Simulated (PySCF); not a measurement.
Job file and geometry (Å, from GFN2-xTB) of an NMR shielding run on SMILES CC(C)CB[C@@H]1C/C1=C\Cl, C$_{8}$H$_{14}$BCl, PySCF 2.14.0, density-fitted response routines, GIAO PBE0/pcSseg-1 NMR shielding, non-relativistic, gas phase; density fitting, a coarse starting grid and PySCF grid level 2 are the driver's defaults:

```
$ OMP_NUM_THREADS=1 python probes_run.py task.json out

{"job": {"kind": "nmr", "xc": "PBE0", "basis": "pcSseg-1"}, "charge": 0, "multiplicity": 1}
C     -2.091748     0.825259     0.805930
C     -1.669587    -0.547435     0.287354
C     -2.901818    -1.424603     0.070049
C     -0.874236    -0.401146    -1.016104
B      0.542382     0.285882    -0.968011
C      1.371819     0.441103     0.331168
C      2.369987     1.604051     0.466783
C      2.840998     0.249213     0.256459
C      3.816996    -0.603467     0.102693
Cl     5.483764    -0.109815     0.131694
H     -1.224965     1.464621     0.952599
H     -2.620846     0.733850     1.752352
H     -2.753677     1.308919     0.090169
H     -1.036133    -1.030347     1.039201
H     -2.614025    -2.421160    -0.258979
H     -3.549229    -0.987465    -0.687946
H     -3.472694    -1.521059     0.991421
H     -0.697535    -1.404311    -1.424233
H     -1.515621     0.088112    -1.755047
H      1.020464     0.654792    -1.974365
H      0.942357     0.117229     1.274107
H      2.494960     2.053686     1.442066
H      2.440203     2.306311    -0.351529
H      3.686449    -1.662457    -0.049881
```

Q: Write the output of this run.

A: 
```
coarse grid: 20080 points
cycle   1  E = -797.5065823796  dE =  1.205e+00  |g| = 4.834e-01  |ddm| = 4.326e+00
cycle   2  E = -797.4941088723  dE =  1.247e-02  |g| = 5.443e-01  |ddm| = 9.979e-01
cycle   3  E = -797.5700135650  dE = -7.590e-02  |g| = 9.635e-02  |ddm| = 5.941e-01
cycle   4  E = -797.5719067647  dE = -1.893e-03  |g| = 4.442e-02  |ddm| = 1.270e-01
cycle   5  E = -797.5723698228  dE = -4.631e-04  |g| = 1.104e-02  |ddm| = 4.526e-02
cycle   6  E = -797.5723985737  dE = -2.875e-05  |g| = 2.865e-03  |ddm| = 1.400e-02
cycle   7  E = -797.5724003562  dE = -1.782e-06  |g| = 8.181e-04  |ddm| = 3.377e-03
final grid: 187832 points
cycle   8  E = -797.6317436294  dE = -8.329e-05  |g| = 1.071e-02  |ddm| = 5.493e-02
cycle   9  E = -797.6317334557  dE =  1.017e-05  |g| = 1.231e-02  |ddm| = 2.111e-02
cycle  10  E = -797.6317728845  dE = -3.943e-05  |g| = 1.562e-03  |ddm| = 1.243e-02
cycle  11  E = -797.6317733993  dE = -5.148e-07  |g| = 5.369e-04  |ddm| = 1.941e-03
cycle  12  E = -797.6317734661  dE = -6.675e-08  |g| = 1.429e-04  |ddm| = 5.437e-04
cycle  13  E = -797.6317734706  dE = -4.484e-09  |g| = 4.394e-05  |ddm| = 1.807e-04
cycle  14  E = -797.6317734710  dE = -4.488e-10  |g| = 9.744e-06  |ddm| = 5.313e-05
converged SCF energy = -797.6317734710

GIAO shielding tensors (ppm)
atom      isotropic    diamagn.    paramagn.     s11        s22        s33       span
  0 C      160.371     249.773     -89.403    144.572    150.623    185.918     41.346
  1 C      157.107     245.565     -88.458    152.799    158.351    160.170      7.371
  2 C      158.712     246.041     -87.329    140.816    148.606    186.714     45.898
  3 C      142.637     253.611    -110.974    111.677    147.202    169.032     57.356
  4 B       16.014     191.009    -174.995    -61.899     -3.276    113.217    175.116
  5 C      163.095     246.755     -83.661    114.942    170.765    203.576     88.633
  6 C      170.381     254.819     -84.438    145.195    167.574    198.373     53.179
  7 C       49.632     263.608    -213.976    -31.160      9.821    170.234    201.393
  8 C       66.463     246.613    -180.150    -16.728     98.009    118.110    134.838
  9 Cl     737.079    1142.339    -405.261    525.578    698.725    986.933    461.355
 10 H       30.489      33.423      -2.934     24.679     30.665     36.121     11.442
 11 H       30.583      31.277      -0.693     26.611     27.780     37.360     10.749
 12 H       31.151      32.072      -0.921     28.207     28.945     36.301      8.094
 13 H       29.549      34.836      -5.287     25.367     28.963     34.318      8.950
 14 H       30.529      29.763       0.766     26.353     28.137     37.097     10.743
 15 H       30.921      29.847       1.073     27.739     28.875     36.148      8.409
 16 H       30.503      28.989       1.514     26.120     28.046     37.342     11.221
 17 H       30.548      33.538      -2.990     26.973     28.722     35.949      8.976
 18 H       30.056      33.795      -3.739     26.641     29.308     34.219      7.578
 19 H       25.030      32.052      -7.022     19.496     26.476     29.119      9.623
 20 H       29.484      33.966      -4.482     23.251     29.085     36.116     12.865
 21 H       29.755      30.608      -0.853     25.053     26.466     37.746     12.692
 22 H       29.955      30.954      -0.999     25.608     26.320     37.936     12.328
 23 H       25.331      30.072      -4.740     19.441     28.067     28.486      9.045
```

Size and cost of the density-fitted run: 247 basis functions, 2.9 min wall time (2.5 min CPU) on 1 thread of an Intel Xeon, shared host; peak memory 1.2 GiB.
